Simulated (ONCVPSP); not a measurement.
# PBEsol ONCV dataset for Yb (Z = 70), scalar-relativistic all-electron reference.

Yb (Z = 70), optimised norm-conserving Vanderbilt (ONCV), made with ONCVPSP 4.0.1 (PBEsol, scalar-relativistic). Core [Kr] 4d10 4f13, reference 5s2 5p6 5d1 6s2. Waves: 5s+6s: rc 1.70 bohr, ncon 4, nbas 7, qcut 8.9 1/bohr, 2 projectors; 5p: rc 1.95 bohr, ncon 4, nbas 8, qcut 7.8 1/bohr, 3 projectors, debl 2.9 Ha; 5d: rc 2.05 bohr, ncon 4, nbas 7, qcut 5.5 1/bohr, 2 projectors, debl 3.5 Ha; f scattering state at 0.03 Ha: rc 1.85 bohr, ncon 3, nbas 6, qcut 6 1/bohr, 2 projectors, debl 1.8 Ha. Local part: polynomial inside 1.10 bohr (lpopt 5, dvloc0 0 Ha). Core correction: Teter function, fcfact 3.75, rcfact 1.35.

All-electron outer shells of the reference configuration (PBEsol, scalar-relativistic, ld1.x):

| shell | level (eV) | outermost node (bohr) | outermost maximum (bohr) |
| --- | --- | --- | --- |
| 5s | -59.37 | 0.58 | 1.07 |
| 5p | -31.04 | 0.62 | 1.21 |
| 4f | -9.64 | – | 0.48 |
| 6s | -4.59 | 1.44 | 3.08 |
| 5d | -1.88 | 0.70 | 1.85 |

Q: Does this generation succeed?

A: No. ONCVPSP 4.0.1 stopped with "ERROR pspot: first pseudo wave function has node, program will stop": the optimised pseudo-wave of the first projector has a node, so the radial equation cannot be inverted for a potential. It happened in the s channel.

Time and hardware: the ONCVPSP run behind this lasted 0.24 s of wall time on one thread (processor not recorded).
